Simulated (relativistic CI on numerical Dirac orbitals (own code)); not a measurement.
Radial Dirac CI calculation of Pu I.

Command:

```sh
python run_levels.py task.json out
```

Input:

```
atom Pu  Z=94  charge=0  electrons=94
nucleus A=244  rms_radius_fm=5.8948
hamiltonian dirac-coulomb  breit=off  qed=on  c_scale=1
orbitals kli  potential=per-configuration
slater_scale 1
correlation none
mixing on
grid step=0.0125 r_max=323.6
scf mixing=0.4 start=green max_iterations=150 tolerance=2e-08 node_fill=0.05
configurations
  [Rn] 5f6 7s2
end
```

Output:

```
SCF 1: [Rn] 5f6 7s2
 iter      energy (Ha)   residual   last orbital (Ha)
    1    -29638.126547   1.95e+00     -0.21951
    2    -29643.393320   1.61e+00     -0.17207
    3    -29654.017105   7.52e-01     -0.34712
    4    -29655.564618   2.87e-01     -0.33714
    5    -29655.609550   2.59e-01     -0.33745
    6    -29655.757534   1.33e-01     -0.33270
    7    -29655.790948   1.98e-02     -0.33284
    8    -29655.791002   1.92e-02     -0.33292
    9    -29655.789557   2.37e-02     -0.33284
   10    -29655.794700   3.72e-03     -0.33366
   11    -29655.796406   6.58e-03     -0.33393
   12    -29655.796402   7.46e-03     -0.33437
   13    -29655.795468   3.87e-03     -0.33536
   14    -29655.795548   2.62e-03     -0.33521
   15    -29655.795343   6.02e-04     -0.33598
   16    -29655.795296   3.84e-04     -0.33593
   17    -29655.795185   4.68e-04     -0.33583
   18    -29655.795252   5.90e-05     -0.33586
   19    -29655.795253   3.29e-05     -0.33586
   20    -29655.795244   6.53e-06     -0.33587
   21    -29655.795245   2.07e-06     -0.33587
   22    -29655.795244   9.58e-07     -0.33587
   23    -29655.795244   1.60e-07     -0.33587
   24    -29655.795244   1.12e-07     -0.33587
   25    -29655.795244   6.10e-09     -0.33587
orbital energies (Ha): 5d3/2 -4.2517  5d5/2 -3.9129  6s -1.9819  6p1/2 -1.2926  6p3/2 -0.9312  7s -0.3359  5f5/2 -0.2831  5f7/2 -0.2471
configuration averages (Ha): Dirac-Coulomb, Breit, QED
  5f6                         -29655.795244    0.000000   28.742155
levels: no., configuration, term, J, E (cm-1), weight
   1 5f6                    7F   0                0.0  0.63
   2 5f6                    7F   1             1584.7  0.75
   3 5f6                    7F   2             3472.3  0.85
   4 5f6                    7F   3             5349.5  0.89
   5 5f6                    7F   4             7131.2  0.90
   6 5f6                    7F   5             8770.1  0.87
   7 5f6                    7F   6            10161.8  0.78
   8 5f6                    3P   0            11555.0  0.33
   9 5f6                    5D   1            15412.3  0.58
  10 5f6                    5L   6            18510.3  0.53
  11 5f6                    5D   2            19410.6  0.77
  12 5f6                    5G   2            21565.5  0.62
  13 5f6                    5L   7            21649.2  0.74
  14 5f6                    5G   3            22194.8  0.44
lowest total energy -29627.301984 Ha
end: converged
```

Against the reference input this run has: Breit term off. The reference run ends at -29586.640726 Ha with Breit and QED terms.

With so few configurations and no correlation, terms lie too far apart (by 10 to 50 % or more near neutrality), their order can be wrong, and levels of other configurations are missing. Terms and fine structure of an open d or f shell near neutrality can be off by tens of per cent either way.

Run time about 0.48 s of CPU on one thread of Neoverse-N1 (shared host).
